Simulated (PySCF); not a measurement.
## Substituent chemical shifts

Parent skeleton `[SiH3:1][GeH2:2][GeH3:3]`; one hydrogen on atom 1 is replaced by X. Hydrogens on one atom are averaged.

In vacuum, equivalent nuclei averaged, one conformer, non-relativistic Hamiltonian. PBE0/pcSseg-1 with gauge-including orbitals; PBE0-D3(BJ)/def2-SVP geometry; PySCF 2.14.0 with density-fitted response routines.

References, each an isolated molecule treated in the same way: TMS for ²⁹Si (σ = 351.99 ppm) and ¹H (σ = 31.27 ppm); ⁷³Ge (σ = 1330.28 ppm) against GeMe4.

Parent (X = H): Si1 -98.2, Ge2 -357.5, Ge3 -321.9, H(Si1) 3.74, H(Ge2) 3.49, H(Ge3) 3.67 ppm. Effects are Δδ = δ(X) − δ(H), positive for deshielding.

Known members:
```tsv
X	Si1	Ge2	Ge3	H(Si1)	H(Ge2)	H(Ge3)
CCl3	+85.1	-1.2	+10.4	+1.09	+0.05	+0.17
allyl	+43.2	-11.0	-0.2	+0.41	-0.02	+0.07
```

Four more derivatives gave (Δδ, ppm):
```csv
compound,Si1,Ge2,Ge3,H(Si1),H(Ge2),H(Ge3)
1,+88.7,+16.6,-7.2,+1.75,+0.09,+0.10
2,+48.3,-20.9,+11.5,+0.71,-0.27,+0.00
3,+46.2,-8.1,+6.1,+0.67,+0.09,+0.17
4,-2.2,-13.4,+1.8,-0.04,+0.01,-0.21
```

Their substituents are BMe2, C2F5, Cl, cPr. Which is which?

Results:

1: X = Cl (Cl[SiH2][GeH2][GeH3]); 2: X = cPr ([GeH3][GeH2][SiH2]C1CC1); 3: X = C2F5 (FC(F)(F)C(F)(F)[SiH2][GeH2][GeH3]); 4: X = BMe2 (CB(C)[SiH2][GeH2][GeH3]).

Timing: 7 timed runs behind this (PBE0/pcSseg-1 NMR shielding; inputs of 11 to 19 atoms) needed 16 s to 1.7 min of wall time each (median 79 s), on one thread of various Arm Neoverse processors (where recorded). Some hosts were shared, so the times are rough.
